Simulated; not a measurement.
All-electron atom: Md89+ in [Ne] 3s2. Calculated with a radial shooting solver on a logarithmic mesh with Libxc functionals: scalar-relativistic Kohn-Sham, PBE, spin-polarised, spherical densities, finite nucleus; Fermi nuclear charge, rms radius 5.89 fm (estimated from 0.836 A^(1/3) + 0.57 fm).

Local quantities along the radius. ELF = 1/(1 + alpha^2) is the electron localisation function; alpha = (tau - tau_W)/tau_unif compares the Pauli kinetic energy density with that of the uniform gas (summed over spins); s = |grad rho|/(2 (3 pi^2)^(1/3) rho^(4/3)) is the reduced gradient. tau is taken from the large components.

r (bohr)     ELF    alpha       s
0.0009424  1.000  0.01430  0.9773
0.00116    1.000  0.01633  0.8926
0.00144    1.000  0.01914  0.8220
0.001787   0.999  0.02303  0.7675
0.0022     0.999  0.02834  0.7294
0.002731   0.999  0.03646  0.7039
0.003362   0.998  0.04846  0.6926
0.004173   0.995  0.06857  0.6949
0.005179   0.989   0.1032  0.7115
0.006377   0.974   0.1633  0.7404
0.007914   0.926   0.2818  0.7792
0.009744   0.800   0.5006  0.8105
0.01209    0.553   0.8989  0.7981
0.01501    0.344    1.380  0.6825
0.01848    0.308    1.500  0.4832
0.02293    0.448    1.110  0.3249
0.02824    0.672   0.6979  0.3051
0.03505    0.818   0.4710  0.3882
0.04349    0.855   0.4114  0.5384
0.05355    0.792   0.5118  0.7426
0.06646    0.509   0.9828  0.9844
0.08183    0.207    1.955   1.040
0.1016     0.248    1.739  0.8619
0.126      0.703   0.6497   1.056
0.1552     0.955   0.2177   1.784
0.1926     0.993  0.08442   3.525
0.2371     0.998  0.04388   7.922
0.2943     0.999  0.02973   22.91
0.3653     0.999  0.02761   88.88

On this mesh the ELF has minima near r = 0.017, 0.092 bohr, which separate the shells, and maxima near 0.043 (0.86).

Self-consistent cycle (total energy in hartree, residual of the potential): 1: -23686.45927, 2e+02; 2: -23692.82816, 1e+02; 3: -23692.03173, 6e-01; 4: -23692.17333, 2e-01; 5: -23692.15993, 3e-03; 6: -23692.16015, 3e-05; 7: -23692.16015, 1e-05; 8: -23692.16015, 6e-06; 9: -23692.16015, 3e-06; 10: -23692.16015, 1e-06; 11: -23692.16015, 8e-08; 12: -23692.16015, 1e-08.

Cost: the calculation behind this needed 0.16 s of wall time on one thread (processor not recorded).
